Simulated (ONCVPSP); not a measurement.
## Varying the ONCV potential for berkelium (Bk)

Base potential:

Bk, optimised norm-conserving Vanderbilt (ONCV), made with ONCVPSP 4.0.1 (LDA (Perdew-Zunger), scalar-relativistic). Core [Xe] 4f14 5d10, reference 5f9 6s2 6p6 7s2. Waves: 6s+7s: rc 2.25 bohr, ncon 4, nbas 8, qcut 4.3 1/bohr, 2 projectors; 6p: rc 2.10 bohr, ncon 3, nbas 7, qcut 6.9 1/bohr, 2 projectors, debl 2.7 Ha; d scattering state at 0.15 Ha: rc 2.35 bohr, ncon 4, nbas 8, qcut 3.7 1/bohr, 2 projectors, debl 2.8 Ha; 5f: rc 1.45 bohr, ncon 4, nbas 9, qcut 14.1 1/bohr, 2 projectors, debl 2.6 Ha. Local part: polynomial inside 1.05 bohr (lpopt 4, dvloc0 0 Ha). Core correction: Teter function, fcfact 6, rcfact 1.65.

In the d channel the program set the typed energies aside and used 0.050, 2.850 Ha.

Cutoffs, loose and tight: the cutoffs (Ha) at which the residual kinetic energy of the hardest occupied pseudo-wave falls to 1 and 0.1 mHa per electron. They do not see the model core or the augmentation charge, which bear on the density cutoff. Test errors are all-electron minus pseudo excitation energies from the reference, over the configurations 5f9 6s2 6p6 7s1; 5f9 6s2 6p6 7s0; 5f8 6s2 6p6 7s0; 5f9 6s2 6p6 7s0 7p1. A dash means not determined; rows that change the core or the reference have their own tests.

A true bound ghost makes a file unfit for plane-wave use even where its test errors are small: the radial tests pick states by their node count and pass the ghost by.

```csv
change,outcome,"cutoff, loose","cutoff, tight",bound ghosts,GHOST(+) flags above zero,largest test error (meV)
base,"generated, projector energies reset by the program",64 Ha,74 Ha,s,"p, d",-31
s: qcut 2.6,"generated, projector energies reset by the program",64 Ha,74 Ha,s,"p, d",-48
s: qcut 3.2,"generated, projector energies reset by the program",64 Ha,74 Ha,s,"p, d",-44
s: qcut 3.8,"generated, projector energies reset by the program",64 Ha,74 Ha,s,"p, d",-38
s: qcut 4.4,"generated, projector energies reset by the program",64 Ha,74 Ha,s,"p, d",-30
s: qcut 4.8,"generated, projector energies reset by the program",64 Ha,74 Ha,s,"p, d",-25
s: qcut 5.4,"generated, projector energies reset by the program",64 Ha,74 Ha,s,"p, d",-19
s: qcut 5.8,"generated, projector energies reset by the program",64 Ha,74 Ha,s,"p, d",-16
s: qcut 6.3,"generated, projector energies reset by the program",64 Ha,74 Ha,s,"p, d",-15
```

Reading the sweep of the qcut of the s channel (base included, trends over the rows without a ghost): Bound ghosts are found at 2.6, 3.2, 3.8, 4.3, 4.4, 4.8, 5.4, 5.8, 6.3 1/bohr. Every judged row has one, so this setting neither creates nor removes them.

Cost: 9 timed runs behind this took 4.7 to 5.5 s of wall time each (median 4.7 s), on one thread (processor not recorded).
